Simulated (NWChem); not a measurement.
System: AlH5O; SMILES of its parts O.[AlH3]

```xyz
7

Al     0.0000     0.7927     0.0092
H      0.0032     1.2240     1.5440
H      1.3707     0.9124    -0.8179
H     -1.3740     0.9122    -0.8123
O      0.0000    -1.2649     0.0887
H      0.7811    -1.6173    -0.3711
H     -0.7812    -1.6170    -0.3709
```
Atoms are numbered in this order, from 1.

Computed with NWChem. All runs use the structure optimised with B3LYP/6-31G* (spherical d). Level MN15/def2-SVP: energy and gradient on several grids; changes count from the extra-fine grid, which is no exact limit either.

Task: Which is the coarsest grid (fine; coarse; medium; xcoarse; xfine) from which on the energy stays within 500 μHa and each gradient component within 500 μHa/bohr of xfine?

Result: coarse.
```
grid     size of the energy change (μHa)  largest change of a gradient component (μHa/bohr)
-------  -------------------------------  -------------------------------------------------
xcoarse                            20000                                               2000
coarse                               100                                                300
medium                              < 10                                                 50
fine                                < 10                                               < 30
xfine                               < 10                                               < 30
```
